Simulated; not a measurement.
Values are calculated unless marked as measured or tabulated.
Problem. Ionisation of U, [Rn] 5f3 6d1 7s2, to U+, [Rn] 5f3 7s2, under several functionals. Dirac Kohn-Sham, spin-unpolarised, spherical densities, point nucleus; open shells are shared between the two j in proportion to 2j + 1; a radial shooting solver on a logarithmic mesh with Libxc functionals. The NIST Atomic Spectra Database gives 6.194 eV (measured). Rank these functionals by the error of their Delta-SCF ionisation energy: LDA (Slater exchange, VWN5 correlation); Wu-Cohen GGA; LDA (Slater exchange, Perdew-Zunger correlation); revPBE; exchange-only B88; BP86; HCTH/407; XLYP; exchange-only PBE; LDA (Slater exchange, Perdew-Wang correlation).

Solution. From best to worst: LDA (Slater exchange, Perdew-Zunger correlation) 5.589 eV (-0.605); LDA (Slater exchange, VWN5 correlation) 5.584 eV (-0.610); LDA (Slater exchange, Perdew-Wang correlation) 5.584 eV (-0.610); BP86 5.546 eV (-0.648); HCTH/407 5.462 eV (-0.732); Wu-Cohen GGA 5.445 eV (-0.749); revPBE 5.349 eV (-0.845); XLYP 5.264 eV (-0.930); exchange-only B88 4.612 eV (-1.582); exchange-only PBE 4.610 eV (-1.584). Spin polarisation and multiplet splitting are left out, so open shells lie too high by an amount that depends on their filling. Sharing an open shell by 2j + 1 raises it above the true ground level by a part of the spin-orbit splitting, which enters the differences from NIST.

Beside tabulated values, note that spin-unpolarised runs miss the spin-polarisation part of the exchange energy of open shells.

Time and hardware: 20 timed runs behind this needed 0.28 to 0.33 s of wall time each (median 0.31 s), on one thread of Arm Neoverse N1. The hosts were shared with other jobs, which can slow a run.
